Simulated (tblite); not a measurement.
Parent: `[F:1]/[C:2]([SiH3:3])=[CH:4]\[CH2:5][SiH3:6]` with C2–C4–C5–Si6 94°, C3H9FSi2.

Structures optimised with GFN2-xTB, isolated species. One conformer each, not checked by frequencies here.

```csv
coordinate of the parent,value
F1–C2,1.372 Å
C2–Si3,1.885 Å
C2=C4,1.330 Å
C4–C5,1.482 Å
C5–Si6,1.915 Å
F1–C2–Si3,113.6°
F1–C2–C4,117.8°
Si3–C2–C4,128.6°
C2–C4–C5,125.7°
C4–C5–Si6,110.1°
```

Q: How does the shared frame change in `[CH3:1][C:2](=[O:3])[O:4][SiH2:5][CH2:6]/[CH:7]=[C:8](/[F:9])[SiH3:10]` with C1–C2–O4–Si5 178°, C2–O4–Si5–C6 -179°, O4–Si5–C6–C7 172°, Si5–C6–C7–C8 -104°, C5H11FO2Si2? Atoms pair as F1 = F9, C2 = C8, Si3 = Si10, C4 = C7, C5 = C6, Si6 = Si5 (parent first).

A: 
| parent | relative | value in the relative | change |
| --- | --- | --- | --- |
| F1–C2 | F9–C8 | 1.370 Å | -0.002 |
| C2–Si3 | C8–Si10 | 1.892 Å | +0.007 |
| C2=C4 | C8=C7 | 1.327 Å | -0.003 |
| C4–C5 | C7–C6 | 1.480 Å | -0.002 |
| C5–Si6 | C6–Si5 | 1.904 Å | -0.011 |
| F1–C2–Si3 | F9–C8–Si10 | 113.8° | +0.2 |
| F1–C2–C4 | F9–C8–C7 | 117.1° | -0.7 |
| Si3–C2–C4 | Si10–C8–C7 | 129.0° | +0.4 |
| C2–C4–C5 | C8–C7–C6 | 123.9° | -1.8 |
| C4–C5–Si6 | C7–C6–Si5 | 109.9° | -0.2 |

Of the parent's bonds, C5–Si6 changes most (-0.011 Å). Bonds of the relative outside the shared frame: C1–C2 1.501, C2=O3 1.200, C2–O4 1.330, O4–Si5 1.664 Å. Point group C1 → C1.

Q: How does the shared frame change in `[F:1]/[C:2]([SiH3:3])=[CH:4]\[CH2:5][SiH2:6][Cl:7]` with C2–C4–C5–Si6 99°, C4–C5–Si6–Cl7 60°, C3H8ClFSi2? Atoms pair as F1 = F1, C2 = C2, Si3 = Si3, C4 = C4, C5 = C5, Si6 = Si6 (parent first).

A: 
| parent | relative | value in the relative | change |
| --- | --- | --- | --- |
| F1–C2 | F1–C2 | 1.371 Å | -0.001 |
| C2–Si3 | C2–Si3 | 1.888 Å | +0.003 |
| C2=C4 | C2=C4 | 1.329 Å | -0.001 |
| C4–C5 | C4–C5 | 1.488 Å | +0.006 |
| C5–Si6 | C5–Si6 | 1.914 Å | -0.001 |
| F1–C2–Si3 | F1–C2–Si3 | 113.7° | +0.1 |
| F1–C2–C4 | F1–C2–C4 | 117.9° | +0.1 |
| Si3–C2–C4 | Si3–C2–C4 | 128.5° | -0.1 |
| C2–C4–C5 | C2–C4–C5 | 125.6° | -0.1 |
| C4–C5–Si6 | C4–C5–Si6 | 110.4° | +0.3 |

Of the parent's bonds, C4–C5 changes most (+0.006 Å). Bonds of the relative outside the shared frame: Si6–Cl7 2.017 Å. Point group C1 → C1.

These are computed values.

Cost: 3 timed runs behind this (GFN2-xTB geometry optimisation; inputs of 15 to 21 atoms) took 0.77 to 2.7 s of wall time each, on one thread of Arm Neoverse N1. The hosts were shared with other jobs.
